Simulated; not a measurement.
Ideal-gas functions of `[F][SnH][F]` radical at 800 K and 1 bar, from a frequency run at PBE0-D4/def2-TZVP.

Molar mass 157.72 g/mol, point group Cs (symmetry number 1), electronic degeneracy 2, moments of inertia 45.734, 86.706, 127.655 u Å². Harmonic wavenumbers (cm⁻¹, unscaled): 174, 469, 493, 614, 617, 1703.

Use S(trans) = R[1.5 ln M + 2.5 ln T − 1.1517]; rotational temperatures θ = 24.2544 K / I; S(rot) = R[ln(√π/σ · √(T³/θAθBθC)) + 1.5]; for each mode x = 1.438777 ν̃/T, S = R[x/(eˣ − 1) − ln(1 − e⁻ˣ)] and H = RT x/(eˣ − 1); 1 cm⁻¹ = 0.0119627 kJ/mol; R = 8.31446 J/(mol·K).

Question: By hand: the entropy, in J/(mol·K).

Answer: Translation 192.5. Rotation: θ = 0.5303, 0.2797, 0.19 K, giving 115.4. Vibration, mode by mode: 18.01, 9.97, 9.58, 7.90, 7.86, 1.65, in all 55.0. Electronic 5.8. Sum 368.7 J/(mol·K).

Question: By hand: H − E and G − E in kJ/mol, counted from the electronic energy.

Answer: Zero-point energy ½ × 4070 × 0.0119627 = 24.3; thermal vibration 22.3; translation, rotation and pV give 4 RT = 26.6. H − E = 73.2 kJ/mol, and G − E = 73.2 − 800 × 368.7/1000 = -221.8 kJ/mol.

Vibration gives 15 % of the entropy.

Wall-clock times of runs on this molecule (4 atoms): PBE0-D4/def2-TZVP relaxation, 23 s; PBE0-D4/def2-TZVP vibrational analysis, 43 s. They ran on 2 threads (processor not recorded). The program was a development build.
